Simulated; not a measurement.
Reactions of H5NSeSi (`N[SiH2][SeH]`).

Computed with an electronic-structure code on PBE0-D4/def2-TZVP structures; ΔE is electronic, products minus reactants. CCSD(T)/CBS is the MP2 limit (def2-TZVPP, def2-QZVPP) plus CCSD(T) − MP2 in def2-TZVPP, frozen cores. This one scheme is used for every species. DFT in def2-TZVPP. For Ge, Se outer-core shells are correlated without core-valence functions, which leaves a few kJ/mol of doubt a bond. Scalar relativity is left out up to krypton. Each species was taken in one conformer, which may not be the lowest.

```
                                                         reaction  CCSD(T)/CBS(def2) (eV)
   `N[SiH2][SeH]` + `O[SiH](O)O` → `O[Si](O)(O)[SeH]` + `N[SiH3]`                       ?
     `N[SiH2][SeH]` + `BOC[SiH3]` → `N[SiH]([SiH3])[SeH]` + `BOC`                   -0.15
                       `N[SiH2][SeH]` + `CF` → `N[SiH2]CF` + H₂Se                       ?
                  `N[SiH2][SeH]` + `OCF` → `FCO[SiH2][SeH]` + NH₃                   -0.42
            `N[SiH2][SeH]` + `O=COCO` → `OC[SeH]` + `N[SiH2]OC=O`                   -0.29
    `N[SiH2][SeH]` + `[OH][GeH3]` → `[OH][GeH2][SeH]` + `N[SiH3]`                    0.05
`N[SiH2][SeH]` + `O=COC[SiH2]S` → `S[SiH2]C[SeH]` + `N[SiH2]OC=O`                       ?
                       `N[SiH2][SeH]` + `BF` → `N[SiH2]BF` + H₂Se                    1.10
                    `N[SiH2][SeH]` + `CC` → `CC[SiH2][SeH]` + NH₃                    0.58
                      `N[SiH2][SeH]` + BH₃ → `B[SeH]` + `N[SiH3]`                   -0.27
```

(1) Fill in the missing values. (Best estimate.)

Largest T1 diagnostic: 0.015, for `O=COCO`.

Results:

(1) The program gave: `N[SiH2][SeH]` + `O[SiH](O)O` → `O[Si](O)(O)[SeH]` + `N[SiH3]`: +0.10 eV; `N[SiH2][SeH]` + `CF` → `N[SiH2]CF` + H₂Se: +0.94 eV; `N[SiH2][SeH]` + `O=COC[SiH2]S` → `S[SiH2]C[SeH]` + `N[SiH2]OC=O`: -0.87 eV.

Wall-clock times of runs on species here (3 to 12 atoms): PBE0-D4/def2-TZVPP single point (26 runs), 0.3 to 6 s each on 2 to 4 threads, plus one NVIDIA H100 GPU for one of the runs; CCSD(T)/def2-TZVPP single point (26 runs), 0.8 s to 7.7 min each on 2 to 4 threads, plus one NVIDIA H100 GPU for one of the runs. They ran on various AMD EPYC, Arm Neoverse and Intel Xeon processors (where recorded). Some hosts and some GPUs were shared, and the program was a development build.
